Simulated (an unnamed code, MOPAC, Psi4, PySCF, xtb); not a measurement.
Complex: AsH3 (SMILES [AsH3]) (first 4 atoms) with H4OSi (SMILES O[SiH3]); geometry from B3LYP-D3(BJ)/def2-TZVP, rigid monomers moved along the line of their centres of mass till As1···H7 is 3.62 Å.
(charge 0, multiplicity 1):
```xyz
10

As    -0.371    -0.127    -0.245
H     -1.827    -0.187    -0.675
H      0.150    -0.509    -1.620
H     -0.257     1.365    -0.515
O      1.016    -1.429     3.921
Si     0.893    -0.171     4.977
H      0.757    -1.261     3.005
H      1.778     0.961     4.599
H      1.298    -0.694     6.298
H     -0.495     0.353     5.054
```

Counterpoise-corrected where a basis set is named; no monomer relaxation. Rows marked so take none.

Frozen-core correlation. Filled d and f shells under p-block atoms count as core. CBS: X⁻³ extrapolation of the correlation energy, Hartree–Fock from the larger set. Rows in 6-31G* carry no dispersion term and start afresh at each structure (6-31G* with six Cartesian d functions); the Pople sets are all-electron and without relativity. The state reached by PM3 isn't checked.

Codes used: unnamed code (Gaussian orbitals); MOPAC for PM3 (differences of heats of formation); Psi4 for SAPT; PySCF for 6-31G* rows, the dispersion terms; xtb for the GFN methods. Values without a source in brackets are computed.

```csv
level,interaction energy (kcal/mol)
PM3,0.81
GFN1-xTB,-0.51
GFN2-xTB,-1.37
BP86/6-31G* (no counterpoise),-1.12
r2SCAN-D3(BJ)/def2-TZVPPD,-1.48
M06-2X/6-31G* (no counterpoise),-1.57
"MP2/CBS(def2-SVPD, def2-TZVPPD)",-1.46
SCS-MP2/def2-TZVPPD,[?]
SAPT0/aug-cc-pVDZ,-1.59
```

Question: Fill in the missing entries.

Answer: 
- SCS-MP2/def2-TZVPPD, interaction energy (kcal/mol): -1.32

The unnamed code is a program for electronic structure.
